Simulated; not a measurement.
Species: neutral livermorium. Configuration: [Rn] 5f14 6d10 7s1 7p4 6f1 (a chosen configuration; the ground configuration is not known).

Method: Dirac Kohn-Sham, PBE, spin-unpolarised, spherical densities, point nucleus; open shells are shared between the two j in proportion to 2j + 1; computed with a radial shooting solver on a logarithmic mesh with Libxc functionals.

Energy parts (eV):
part                       energy
total                 -1428993.05
kinetic                2220420.60
electron-nucleus      -4127489.73
Hartree                 498821.51
exchange-correlation    -20745.43

Orbitals (lengths in bohr, moments of r in powers of bohr; <r^-3> diverges for s and p1/2; r(90%) holds 90 % of the orbital's charge):
orbital	occ.	eigenvalue (eV)	<r^-3>	<r^2>	r(90%)
1s1/2	2	-213592.9	-	0.0001205	0.0174
2s1/2	2	-44250.88	-	0.001705	0.0604
2p1/2	2	-42846.45	-	0.001087	0.0507
2p3/2	4	-29395.88	85050	0.002243	0.0699
3s1/2	2	-11955.18	-	0.01145	0.148
3p1/2	2	-11348.41	-	0.01001	0.141
3p3/2	4	-8070.313	23540	0.01604	0.176
3d3/2	4	-7261.215	4275	0.01168	0.155
3d5/2	6	-6735.327	2749	0.01318	0.164
4s1/2	2	-3489.128	-	0.05162	0.306
4p1/2	2	-3205.112	-	0.05016	0.305
4p3/2	4	-2259.635	7022	0.07415	0.368
4d3/2	4	-1862.744	1256	0.06991	0.364
4d5/2	6	-1718.430	776.3	0.07651	0.380
4f5/2	6	-1199.118	213.6	0.06467	0.360
4f7/2	8	-1156.164	191.9	0.06754	0.367
5s1/2	2	-950.7860	-	0.1974	0.591
5p1/2	2	-824.9206	-	0.2047	0.605
5p3/2	4	-547.1796	2058	0.2975	0.728
5d3/2	4	-377.0998	337.0	0.3301	0.776
5d5/2	6	-339.3694	203.8	0.3611	0.812
6s1/2	2	-200.0960	-	0.7826	1.18
6p1/2	2	-153.1774	-	0.8824	1.26
5f5/2	6	-136.3441	43.71	0.4659	0.948
5f7/2	8	-127.8320	38.63	0.4879	0.970
6p3/2	4	-89.6720	442.6	1.369	1.57
6d3/2	4	-37.1220	52.22	2.069	1.97
6d5/2	6	-31.4665	29.92	2.352	2.11
7s1/2	1	-28.8713	-	4.084	2.73
7p1/2	1.33333	-17.3580	-	5.600	3.24
7p3/2	2.66667	-9.5699	48.43	10.01	4.35
7d3/2	0	-2.0166	2.005	36.06	8.65
7d5/2	0	-1.8043	1.110	43.03	9.50
6f5/2	0.428571	-0.4259	0.001852	307.6	23.4
6f7/2	0.571429	-0.4257	0.001617	308.0	23.5

The highest occupied level is 6f7/2 at -0.426 eV. The configuration is held as typed, so some empty levels lie below it. The density falls to 0.001 e/bohr^3 at r = 4.62 bohr. Summed over all electrons, <r^2> = 391.9 bohr^2, which gives a Langevin (diamagnetic) susceptibility term of -310 x 10^-6 cm^3/mol.

Timing: the calculation behind this needed 0.46 s of wall time on one thread (processor not recorded).
